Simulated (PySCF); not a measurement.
Cost against size for one kind of job: PBE0-D3(BJ)/def2-SVP geometry optimisation, gas phase in PySCF 2.14.0; work: geometry optimisation from a GFN2-xTB start. Hardware: an Arm Neoverse V1 with one thread (shared host). Times come from a shared host and carry two figures at best.

```tsv
species (SMILES)	atoms	electrons	basis functions	SCF cycles	gradient evaluations	wall time
[O+]#[C-]->[Cu][F]	4	52	73	36	5	?
C#C/C(F)=C\F	8	44	94	69	9	27 s
[CH3][Ga]([Cl])[Cl]	7	74	97	27	4	16 s
B1C=CC=CC=C1	14	48	133	30	5	32 s
N#[C][W-](=[O])([C]#N)([C]#N)[C]#N (charge -1 and doublet state)	10	135	158	53	6	2.3 min
CC(C)[AsH]BP	17	82	161	125	18	4.0 min
FC(F)(F)C1=C[C@@H]2CC[C@H]1C2	20	84	199	87	14	5.3 min
```

Task: Estimate the withheld figures.

Result: `[O+]#[C-]->[Cu][F]`: 9.3 s.

Task: With all rows, how does the wall time grow with the number of basis functions N?

Result: A straight line through log(time) against log(N) has slope 3.7 between N = 73 and 199, and the rows scatter about it by a factor of about 1.6 (standard error of the fit). This is a fit to these rows, whose iteration counts differ, not the method's formal scaling.

Task: Which species took longest, and how many times the shortest run?

Result: `FC(F)(F)C1=C[C@@H]2CC[C@H]1C2`, at 5.3 min: about 34 times the shortest (9.3 s).
